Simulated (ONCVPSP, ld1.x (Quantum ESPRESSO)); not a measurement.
Hardness and transferability of assorted potentials

Generated with ld1.x 7.5 (TM, RRKJ, ultrasoft, PAW), atompaw 4.2 or ONCVPSP 4.0.1. The cutoff is in Ry: for ld1.x and atompaw files where the sum of valence levels is converged to 10 mRy in a Bessel basis, for ONCV files where the hardest occupied wave has 1 mHa per electron of residual kinetic energy. The error is the largest all-electron minus pseudo excitation energy over each file’s own test configurations (ionisations up to +4, promotions, holes and added fractions of an electron), all of which were solved. The labels leave out finer settings (local radius, basis sizes, second energies), which also bear on the numbers. Spin-polarised tests are not counted. The rows are a selection from randomly drawn settings: files with unsolved tests, undetermined cutoffs or missed reference levels are left out.

A true bound ghost makes a file unfit for plane-wave use even where its test errors are small: the radial tests pick states by their node count and pass the ghost by.

```tsv
element	potential	cutoff (Ry)	largest error (meV)	bound ghosts
S	ultrasoft, PBE, scalar-relativistic, rc 1.55/1.55 (sp), local smoothed, core correction no, reference 3s2 3p1	15	+35	none
Sc	ONCV, PBEsol, fully relativistic, rc 1.65/1.85/1.80/1.50 (spdf), local smoothed, core correction no, reference 3s2 3p6 3d1 4s1.75, qcut 7.7/7.1/8.9/7.6, projectors 2/2/3/2	56	+15	none
Cr	ONCV, PBE, scalar-relativistic, rc 2.35/2.15/2.05 (spd), local smoothed, core correction yes, reference 3d4 4s2, qcut 2.3/4.6/8.1, projectors 2/2/3	49	-103	p
Sr	ONCV, LDA (Perdew-Wang 92), non-relativistic, rc 2.50/2.25/2.75 (spd), local smoothed, core correction no, reference 4s2 4p6 5s1.5, qcut 5.4/6.3/3.8, projectors 2/2/3	16	+5.0	none
Xe	ONCV, BLYP, scalar-relativistic, rc 1.25/1.20/0.95 (spd), local smoothed, core correction yes, reference 4s2 4p6 4d10 5s2 5p6, qcut 8.7/10.1/11.8, projectors 2/3/2	121	-29	none
Po	TM, PBE, non-relativistic, rc 1.60/1.70/1.40/1.60 (spdf), local s, core correction no, reference 5d10 6s2 6p4	100	+50	p
Po	TM, PBE, scalar-relativistic, rc 1.35/2.45 (sp), local s, core correction no, reference 6s1.5 6p4.5	110	+222	none
```

Question: Fill in the row for Gd: ONCV, PBEsol, scalar-relativistic, rc 1.50/2.20/3.25/1.00 (spdf), local smoothed, core correction no, reference 4f7 5s2 5p6 5d1, qcut 5.4/6.3/5.8/20.3, projectors 2/2/2/2.

Answer: cutoff 298 Ry, largest error -8.3 meV, bound ghosts: s.

Timing: 8 timed runs behind this took 1.9 to 11 s of wall time each (median 5.5 s), on one thread (processor not recorded).
